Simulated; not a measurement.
The numbers below are computed, except where a source is named.
Species: U57+. Configuration: [Ar] 3d10 4s2 4p5 (the NIST ground configuration).

Level of theory: scalar-relativistic Kohn-Sham, r2SCAN, spin-polarised, spherical densities, finite nucleus; open shells are filled with parallel spins first (spin-orbit coupling, left out, can overturn this in heavy ions); meta-GGA in the generalised Kohn-Sham scheme; Fermi nuclear charge, rms radius 5.8571 fm (a radial shooting solver on a logarithmic mesh with Libxc functionals).

Energy parts (hartree):
part                       energy
total                 -25378.3733
kinetic                30234.9365
electron-nucleus      -59725.6707
Hartree                 4453.4515
exchange-correlation    -341.0907

Orbitals (lengths in bohr, moments of r in powers of bohr; r(90%) holds 90 % of the orbital's charge):
[
 {"orbital": "1s up", "occ.": "1", "eigenvalue (hartree)": "-4384.746", "<1/r>": "122.6", "r(90%)": "0.0253", "<r^4>": "1.962e-07"},
 {"orbital": "1s down", "occ.": "1", "eigenvalue (hartree)": "-4384.661", "<1/r>": "122.6", "r(90%)": "0.0253", "<r^4>": "1.962e-07"},
 {"orbital": "2s up", "occ.": "1", "eigenvalue (hartree)": "-917.8692", "<1/r>": "28.95", "r(90%)": "0.0894", "<r^4>": "0.00002668"},
 {"orbital": "2s down", "occ.": "1", "eigenvalue (hartree)": "-917.8491", "<1/r>": "28.95", "r(90%)": "0.0894", "<r^4>": "0.00002668"},
 {"orbital": "2p up", "occ.": "3", "eigenvalue (hartree)": "-783.2016", "<1/r>": "24.19", "r(90%)": "0.0872", "<r^4>": "0.00002421"},
 {"orbital": "2p down", "occ.": "3", "eigenvalue (hartree)": "-783.1505", "<1/r>": "24.18", "r(90%)": "0.0872", "<r^4>": "0.00002421"},
 {"orbital": "3s up", "occ.": "1", "eigenvalue (hartree)": "-316.2362", "<1/r>": "10.85", "r(90%)": "0.213", "<r^4>": "0.0008815"},
 {"orbital": "3s down", "occ.": "1", "eigenvalue (hartree)": "-316.1911", "<1/r>": "10.85", "r(90%)": "0.213", "<r^4>": "0.0008811"},
 {"orbital": "3p up", "occ.": "3", "eigenvalue (hartree)": "-278.3190", "<1/r>": "9.517", "r(90%)": "0.222", "<r^4>": "0.001024"},
 {"orbital": "3p down", "occ.": "3", "eigenvalue (hartree)": "-278.2632", "<1/r>": "9.517", "r(90%)": "0.222", "<r^4>": "0.001023"},
 {"orbital": "3d up", "occ.": "5", "eigenvalue (hartree)": "-246.5092", "<1/r>": "8.818", "r(90%)": "0.208", "<r^4>": "0.0007641"},
 {"orbital": "3d down", "occ.": "5", "eigenvalue (hartree)": "-246.4512", "<1/r>": "8.818", "r(90%)": "0.208", "<r^4>": "0.0007633"},
 {"orbital": "4s up", "occ.": "1", "eigenvalue (hartree)": "-151.3995", "<1/r>": "5.249", "r(90%)": "0.411", "<r^4>": "0.01250"},
 {"orbital": "4s down", "occ.": "1", "eigenvalue (hartree)": "-151.1384", "<1/r>": "5.249", "r(90%)": "0.411", "<r^4>": "0.01251"},
 {"orbital": "4p up", "occ.": "3", "eigenvalue (hartree)": "-137.2713", "<1/r>": "4.751", "r(90%)": "0.432", "<r^4>": "0.01517"},
 {"orbital": "4p down", "occ.": "2", "eigenvalue (hartree)": "-137.0141", "<1/r>": "4.750", "r(90%)": "0.432", "<r^4>": "0.01519"}
]

The highest occupied level is 4p down at -3728.3 eV. The density falls to 0.001 e/bohr^3 at r = 0.79 bohr. The electron density at the nucleus is 6.77e+06 e/bohr^3 (large components only).

Run time: the calculation behind this took 0.14 s (wall time) on one thread (processor not recorded).
